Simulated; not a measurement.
## Ligand exchange: Y(CH3)2F + B(OH)O → Y(CH3)2(OH) + BOF

Gas-phase species: Y(CH3)2F, singlet; B(OH)O (oxoborinic acid), singlet; Y(CH3)2(OH), singlet; BOF (fluoro(oxo)borane) `O=BF`, singlet. The partners trade F for OH: Y–F and B–OH bonds give way to Y–OH and B–F.

Shapes, held fixed at every level: PBE0-D4/def2-TZVP. Flexible molecules stand in one conformer, not always the lowest. Programs: an electronic-structure code. Electronic energies: no zero-point or thermal term.

| level | kind | ΔE (kJ/mol) | less CCSD(T)/def2-TZVPP |
| --- | --- | --- | --- |
| HF/def2-TZVPP | Hartree–Fock | +53.7 | +7.9 |
| r2SCAN-D4/def2-TZVPP | meta-GGA | +58.3 | +12.5 |
| BHLYP-D4/def2-TZVPP | global hybrid | +55.7 | +9.9 |
| r2SCAN0-D4/def2-TZVPP | global hybrid | +57.1 | +11.3 |
| wB97M-V/def2-TZVPP | range-separated hybrid | +54.1 | +8.3 |
| B2PLYP/def2-TZVPP | double hybrid | +52.7 | +6.9 |
| MP2/def2-TZVPP | perturbation theory | +43.5 | -2.3 |
| CCSD(T)/def2-TZVPP | coupled cluster or CI | +45.8 | 0.0 |

The highest level, CCSD(T)/def2-TZVPP, gives ΔE = +45.8 kJ/mol; the levels span +43.5 to +58.3. The column of differences is taken from that level and isn't an error. No measured value is set beside it here. For atoms past krypton def2 sets carry core potentials with scalar relativity. Outer-core shells of Y are correlated, in sets that cover them unevenly.

Timing: 26 timed runs behind this (inputs of 3 to 11 atoms) needed 0.65 s to 2.8 min of wall time each (median 2.8 s), on 2 to 4 threads of Arm Neoverse V1 or Intel Xeon Platinum 8259CL (where recorded). Of these: BHLYP-D4/def2-TZVPP single point (4 runs), 0.65 to 2.8 s each; CCSD(T)/def2-TZVPP single point (4 runs), 2.2 s to 2.8 min each. Each time covers all that its run computed. Some hosts were shared, and the program was a development build.
